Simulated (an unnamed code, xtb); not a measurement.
**Ranking isomers of C3H7GeN**

4 gas-phase structures of C3H7GeN, from a drawn sample of its isomers (lower ones may exist). Each was relaxed with GFN2-xTB; where two conformers were screened, the lower at r2SCAN-D4/def2-SVP is listed:

A. `[H]/N=C\C=[CH]/[GeH3]`, a singlet
B. `C#[C][GeH2][CH2]N`, a singlet
C. `[H]/N=[CH]\[GeH2][CH]=C`, a singlet
D. `CC#[C][GeH2][NH2]`, a singlet

Q: Which do you expect lowest at r2SCAN-D4/def2-SVP, and how would the others follow?

A: Calculated order at r2SCAN-D4/def2-SVP: D (0.0), A (3.1), C (11.6), B (21.2) kcal/mol.

Energies above the lowest of each column, in kcal/mol; the last columns are at B3LYP/def2-SVP geometries and were run for some of them only (a dash: not run or not comparable):

| structure | GFN2-xTB | HF/STO-3G | r2SCAN-D4/def2-SVP | B3LYP/def2-SVP | CCSD(T)/def2-SVP + ΔMP2/def2-TZVPP |
| --- | --- | --- | --- | --- | --- |
| D | 0.0 | 0.0 | 0.0 | 0.0 | 0.0 |
| A | 5.9 | 20.9 | 3.1 | 3.0 | 8.5 |
| C | 21.7 | 27.1 | 11.6 | 9.5 | 12.3 |
| B | 26.0 | 23.9 | 21.2 | – | – |

Every level run on D puts it lowest or level with the lowest. Flexible structures stand in one conformer each, not always the lowest. Frequencies (GFN2-xTB) were run for A, C, D alone. The ΔMP2 step shifts differences by up to 5.1 kcal/mol, which makes them less sure. ΔMP2 is the change of the MP2 energy from the smaller to the larger basis.

Over these structures GFN2-xTB departs from r2SCAN-D4/def2-SVP by 3.0 kcal/mol on average once a common shift is removed. The r2SCAN-D4/def2-SVP energy: about 1.8 s on a shared host (unnamed code).

Hardware used for the timed runs behind this: 2 threads of Intel Xeon at 2.7 GHz. The machines were shared, and the unnamed code was a development build.
